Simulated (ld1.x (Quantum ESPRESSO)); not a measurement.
LDA (PZ) ultrasoft dataset for Po (Z = 84), scalar-relativistic all-electron reference.

```
Element                 : polonium (Po)
Generator               : ld1.x (Quantum ESPRESSO) 7.5
Type                    : ultrasoft
Functional              : LDA (PZ)
Relativity              : scalar-relativistic
Frozen core             : [Xe] 4f14
Valence charge          : 16
Reference configuration : 5d10 6s2 6p3 (charge +1)
Partial waves           : 6s (bound): rcut 1.20, rcutus 1.50 bohr; 6s channel at 0.05 Ry: rcut 1.20, rcutus 1.50 bohr; 6p (bound): rcut 1.95, rcutus 2.40 bohr; 6p channel at 1.7 Ry: rcut 1.95, rcutus 2.40 bohr; 5d (bound): rcut 1.05, rcutus 1.40 bohr; 5d channel at -1.7 Ry: rcut 1.05, rcutus 1.40 bohr
Local potential         : all-electron potential smoothed inside 1.20 bohr (lloc = -2)
Core correction         : a·sin(br)/r model core inside 0.85 bohr
Augmentation charge     : PSQ, radius 0.95 bohr
```

Task: Does the generator finish with these settings?

Result: No. ld1.x (Quantum ESPRESSO) 7.5 stopped with "chargeps: negative rho": the pseudo-density turned negative during the self-consistent test, most likely because a state had been found with a wrong node count and its wave set to zero before. Before that it printed "Warning: n=1, l=0 expected 0 nodes, found 1".

Timing: the run behind this lasted 0.67 s of wall time on one thread (processor not recorded).
